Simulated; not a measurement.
C₁₂H₆S₃⁺, that is benzotrithiophene with one electron fewer, relaxed as a doublet with UKS PBE-D4/def2-SVP, starting from the PBE-D4/def2-SVP geometry of the neutral singlet. Force threshold 0.03 eV/Å.

Start:

```xyz
21

C     0.120    3.398    0.995
C     0.215    2.257    1.754
C     0.119    1.059    0.966
C    -0.053    1.342   -0.414
S    -0.090    3.064   -0.702
C    -0.173    0.313   -1.393
C    -0.349    0.402   -2.816
C    -0.422   -0.831   -3.418
S    -0.280   -2.145   -2.283
C    -0.116   -1.033   -0.946
C     0.054   -1.372    0.427
C     0.134   -2.659    1.062
C     0.302   -2.567    2.423
S     0.371   -0.919    2.985
C     0.169   -0.309    1.360
H     0.162    4.439    1.337
H     0.351    2.265    2.844
H    -0.419    1.349   -3.368
H    -0.553   -1.053   -4.484
H     0.068   -3.614    0.524
H     0.392   -3.386    3.147
```

Problem. Estimate the energy that the relaxation releases and the steps that it takes.

Solution. 1.8 kcal/mol, in 5 steps; 56 s on 4 threads of Arm Neoverse V1 on a shared host. No frequencies were taken in this run, so the end may be a saddle point.

Problem. Does the start keep its bonding and symmetry?

Solution. By distances, no bond broke or formed. The bond that changes most is C3–C4, from 1.42 to 1.46 Å (atoms count from 1). Point group C3h at the start, Cs at the end, both within 0.05 Å.

Problem. Predict the relaxed structure.

Solution. 
```xyz
21

C     0.121    3.372    1.001
C     0.217    2.241    1.770
C     0.121    1.044    0.987
C    -0.054    1.339   -0.430
S    -0.091    3.043   -0.715
C    -0.174    0.315   -1.402
C    -0.351    0.411   -2.829
C    -0.423   -0.825   -3.428
S    -0.282   -2.127   -2.286
C    -0.118   -1.033   -0.959
C     0.054   -1.377    0.424
C     0.133   -2.643    1.053
C     0.303   -2.538    2.435
S     0.374   -0.919    3.005
C     0.170   -0.306    1.369
H     0.162    4.418    1.336
H     0.352    2.262    2.860
H    -0.421    1.356   -3.385
H    -0.554   -1.058   -4.493
H     0.069   -3.609    0.533
H     0.392   -3.365    3.153
```
Bond lengths: 12 × C–C 1.37 to 1.46 Å; 6 × C–S 1.72 to 1.76 Å; 6 × C–H 1.10 Å.
